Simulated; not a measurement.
The xenon ion Xe2+, configuration [Kr] 4d10 5s2 5p4 (the NIST ground configuration).

Calculated with a radial shooting solver on a logarithmic mesh with Libxc functionals: scalar-relativistic Kohn-Sham, PBE, spin-unpolarised, spherical densities, point nucleus.

Energy parts (hartree):
total: -7446.04120
kinetic: 7830.65077
electron-nucleus: -17982.37115
Hartree: 2891.57666
exchange-correlation: -185.89748

Orbitals (lengths in bohr, moments of r in powers of bohr):
orbital,occ.,eigenvalue (hartree),<r>
1s,2,-1264.000,0.02666
2s,2,-197.3857,0.1146
2p,6,-177.1882,0.1003
3s,2,-41.00207,0.3064
3p,6,-34.47971,0.3044
3d,10,-24.81077,0.2809
4s,2,-8.04143,0.7165
4p,6,-5.97575,0.7645
4d,10,-2.96381,0.8745
5s,2,-1.44435,1.786
5p,4,-0.97870,2.091

The highest occupied level is 5p at -26.632 eV. For comparison, the ionisation energy in NIST's Atomic Spectra Database is 31.05 eV (semi-empirical). In exact Kohn-Sham theory the highest level is minus the ionisation energy, but local and semilocal functionals leave it too shallow, through self-interaction and a potential that decays too fast; potentials with the right tail come closer. The density falls to 0.001 e/bohr^3 at r = 3.87 bohr.

Run on one thread of a shared host, so times are rough (Arm Neoverse N1): 0.16 s of CPU time, 0.16 s wall, 14 iterations on 2541 mesh points.

Beside tabulated values, note that spin-unpolarised runs miss the spin-polarisation part of the exchange energy of open shells.
